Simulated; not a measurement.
`C=C[SiH](O)Cl` + `[GeH3][Se][GeH3]` → `O[SiH](Cl)[GeH3]` + `C=C[Se][GeH3]`  (redistribution)

Computed with an electronic-structure code on PBE0-D4/def2-TZVP structures; ΔE is electronic, products minus reactants. CCSD(T)/CBS adds triple-zeta CCSD(T) − MP2 to the extrapolated MP2 energy (def2 sets, frozen cores). DFT in def2-TZVPP. B3LYP here is the variant with VWN-RPA as its local correlation; programs differ in this. For Ge, Se outer-core shells are correlated without core-valence functions, which leaves a few kJ/mol of doubt a bond. Scalar relativity is left out up to krypton. Each species was taken in one conformer, which may not be the lowest.

`C=C[SiH](O)Cl`:

Z-matrix (Å, degrees):
```
Si
C 1 1.848
Cl 1 2.063 2 107.2
O 1 1.635 2 112.0 3 -121.5
H 1 1.476 2 113.6 3 118.4
C 2 1.331 1 122.2 3 132.8
H 2 1.088 1 119.0 3 -47.4
H 4 0.959 1 117.9 2 67.5
H 6 1.086 2 122.2 1 179.9
H 6 1.086 2 121.6 1 0.1
```

`[GeH3][Se][GeH3]`:

```xyz
9

Ge    1.205   -1.117    0.580
Se    1.171    0.809   -0.773
Ge   -1.152    1.154   -0.615
H     0.696   -0.778    1.990
H     2.668   -1.574    0.630
H     0.318   -2.209   -0.039
H    -1.552    1.374    0.853
H    -1.903   -0.064   -1.176
H    -1.452    2.405   -1.450
```

`O[SiH](Cl)[GeH3]`:

Cartesian coordinates in Å:
```
O 0.526 1.292 -1.547
Si 0.765 -0.073 -0.672
Cl 2.502 0.071 0.436
Ge -0.996 -0.501 0.871
H 0.404 2.118 -1.076
H 0.963 -1.145 -1.672
H -2.326 -0.729 0.133
H -1.159 0.709 1.806
H -0.678 -1.741 1.720
```

`C=C[Se][GeH3]`:

Cartesian coordinates in Å:
```
C 1.401 1.054 1.477
C 0.364 0.819 0.686
Se 0.531 0.575 -1.195
Ge -1.073 -1.137 -1.382
H 1.250 1.265 2.530
H 2.420 1.051 1.108
H -0.652 0.823 1.069
H -2.341 -0.697 -0.632
H -1.354 -1.305 -2.880
H -0.547 -2.449 -0.781
```

```
             level  ΔE (eV)
             B3LYP     0.98
    MP2/def2-TZVPP     1.08
     HF/def2-QZVPP     1.25
SCS-MP2/def2-QZVPP     1.08
```

Q: What does CCSD(T)/CBS give? (Best estimate.)

A: Computed: +1.05 eV. The listed levels differ from it by -0.07, 0.03, 0.20, 0.03 eV.

Largest T1 diagnostic among the species: 0.012.

In def2-TZVPP, CCSD(T) changes the Hartree–Fock value by −0.22 eV (the triples alone add −0.03 eV) and MP2 changes it by −0.18 eV. From PBE to PBE0 (25 % exact exchange), in def2-TZVPP and without D4, ΔE moves by +0.11 eV.

CCSD(T)/CBS has its own doubt, a few kJ/mol and more with outer-core shells, so smaller differences from it don't rank the levels.

Wall times of runs on species here (9 to 10 atoms): PBE0-D4/def2-TZVPP single point (4 runs), 2.5 to 4.2 s each; MP2/def2-QZVPP single point (4 runs), 16 to 32 s each; PBE0-D4/def2-TZVP relaxation (4 runs), 17 to 56 s each; PBE0-D4/def2-TZVP vibrational analysis (3 runs), 1.9 to 3.2 min each; CCSD(T)/def2-TZVPP single point (4 runs), 96 s to 4.5 min each. They ran on 4 threads of Arm Neoverse V1 or Arm Neoverse V2 (where recorded). Some hosts were shared, so the times are rough. The program was a development build.
